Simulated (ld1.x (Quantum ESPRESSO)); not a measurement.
**titanium: TM pseudisation with LDA (PZ), scalar-relativistic reference atom.**

| Item | Value |
| --- | --- |
| Element | Ti |
| Generator | ld1.x (Quantum ESPRESSO) 7.5 |
| Type | norm-conserving Troullier–Martins (Kleinman–Bylander form) |
| Functional | LDA (PZ) |
| Relativity | scalar-relativistic |
| Frozen core | [Ar] |
| Valence charge | 4 |
| Reference configuration | 3d3 4s1 4p0 |
| Partial waves | 4p (bound, empty): rc 4.20 bohr; 3d (bound): rc 2.50 bohr; 4s (bound): rc 3.00 bohr |
| Local potential | the s channel |
| Core correction | a·sin(br)/r model core inside 2.55 bohr |

(1) Estimate the cutoffs (Ry, on a coarse ladder) from which the occupation-weighted sum of valence levels, in a spherical-Bessel basis at the reference potential, stays within 10 and 1 mRy of its value at 400 Ry.

(2) Does the potential have ghost states?

(3) Which valence shell sets the plane-wave cutoff?

(4) Tests: 3d2 4s2 4p0; 3d2 4s1 4p0; 3d2 4s0 4p0; 3d2.5 4s1.5 4p0; 3d1 4s2 4p0; 3d2 4s1.5 4p0; 3d1 4s0 4p0. Which has the largest error in its energy relative to the reference configuration, and how large is it?

Answers

(1) 40 Ry and 45 Ry.

(2) No extra level below or beside the all-electron valence levels (p, d, s, f tested).

(3) 3d: its level needs 40 Ry to come within 1 mRy, against 10 Ry for 4s.

(4) 3d1 4s2 4p0, with +187 meV (all-electron minus pseudo) on +8.92 eV.

Time and hardware: the run behind this took 4.1 s on one thread (processor not recorded).
